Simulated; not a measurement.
Isoelectronic series with 26 electrons, each ion in its NIST ground configuration. Calculated with a radial shooting solver on a logarithmic mesh with Libxc functionals: scalar-relativistic Kohn-Sham, LDA (Slater exchange, Perdew-Wang correlation), spin-polarised, spherical densities, finite nucleus; open shells are filled with parallel spins first (spin-orbit coupling, left out, can overturn this in heavy ions); Fermi nuclear charge, rms radius of each element as measured or else 0.836 A^(1/3) + 0.57 fm. Total energies (hartree) and orbital eigenvalues (eV):

ion    configuration  E (hartree)    3d down      3d up
Rn60+       [Ar] 3d8  -20277.7853  -6463.544  -6477.684
Pu68+       [Ar] 3d8  -24987.8552  -8181.010  -8196.837
No76+       [Ar] 3d8  -30399.9922  -10106.64  -10124.17
Ds84+       [Ar] 3d8  -36637.3619  -12243.91  -12263.18

Time and hardware: 4 timed runs behind this took 0.17 to 0.18 s of wall time each, on one thread (processor not recorded).
